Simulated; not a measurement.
A geometry optimisation was started from the structure below. In(O)H, start shape: linear.

```xyz
3

In     0.0000     0.0000    -0.0486
O      0.0000     0.0000     1.8722
H      0.0000     0.0000    -1.8237
```
Charge 0, spin multiplicity 1.

### Question
Describe the outcome of relaxing it with r2SCAN/def2-TZVP with def2 ECPs, restricted.

### Answer
After 5 energy evaluations the energy has fallen by 20.07 kJ/mol and the intended bonds are there, in a shape that is linear. The end point (C∞v): minimum.

Final geometry:
```xyz
3

In     0.0000     0.0000    -0.0543
O      0.0000     0.0000     1.7689
H      0.0000     0.0000    -1.7147
```

Bonds are judged by distance (1.2 times the sum of covalent radii, 1.32 for bridging hydrogen, 1.5 where pieces are held stiffly; atoms across a flat four-ring of two O, N, S or halogen bridges, and doubly bridged s-block atoms, are not joined).
